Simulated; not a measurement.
Q: The mean radii <r> (bohr) of the occupied orbitals of an atom or ion are listed with their occupations. Calculated with a radial shooting solver on a logarithmic mesh with Libxc functionals: scalar-relativistic Kohn-Sham, PBE, spin-polarised, spherical densities, finite nucleus; Fermi nuclear charge, rms radius of each element as measured or else 0.836 A^(1/3) + 0.57 fm.

| orbital | occ. | <r> |
|---|---|---|
| 1s up | 1 | 0.01260 |
| 1s down | 1 | 0.01260 |
| 2s up | 1 | 0.05278 |
| 2s down | 1 | 0.05278 |
| 2p up | 3 | 0.04991 |
| 2p down | 3 | 0.04991 |
| 3s up | 1 | 0.1346 |
| 3s down | 1 | 0.1346 |
| 3p up | 3 | 0.1392 |
| 3p down | 3 | 0.1391 |
| 3d up | 5 | 0.1263 |
| 3d down | 5 | 0.1263 |
| 4s up | 1 | 0.2678 |
| 4s down | 1 | 0.2677 |
| 4p up | 3 | 0.2816 |
| 4p down | 2 | 0.2816 |

Name the element and its charge. Open shells, if any, are filled with parallel spins first.

A: Z = 97, berkelium, charge +62: Bk62+ in [Ar] 3d10 4s2 4p5. The 1s radius gives Z: for a bare nucleus <r> = (2 gamma + 1)/(2Z) with gamma = sqrt(1 - (Z/c)^2), 0.01244 bohr for Z = 97, and screening makes it slightly larger (0.01260 here). The occupations add up to 35, and the charge is Z minus that.

The calculation behind this needed 0.21 s (wall time) on one thread (processor not recorded).
